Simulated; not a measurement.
All-electron atom: Ar V in [Ne] 3s2 3p2. Method: non-relativistic Kohn-Sham, AM05, spin-unpolarised, spherical densities, point nucleus; computed with a radial shooting solver on a logarithmic mesh with Libxc functionals.

Normalised radial functions P(r) = r R(r), r in bohr:

r	3s
0.005016	0.0723
0.007132	0.0988
0.01014	0.1328
0.01442	0.1741
0.0205	0.2199
0.02892	0.2615
0.04113	0.2855
0.05848	0.2652
0.08315	0.1695
0.1182	-0.0214
0.1681	-0.2796
0.239	-0.4916
0.3372	-0.4776
0.4794	-0.1107
0.6817	0.4966
0.9694	0.9538
1.378	0.9074
1.96	0.4770
2.787	0.1258
3.931	0.0144

3s: eigenvalue -81.125 eV, 2 radial nodes at r = 0.114, 0.514 bohr, <r> = 1.26 bohr, 90 % of the charge inside 1.86 bohr.

The calculation behind this took 0.08 s on one thread (processor not recorded).
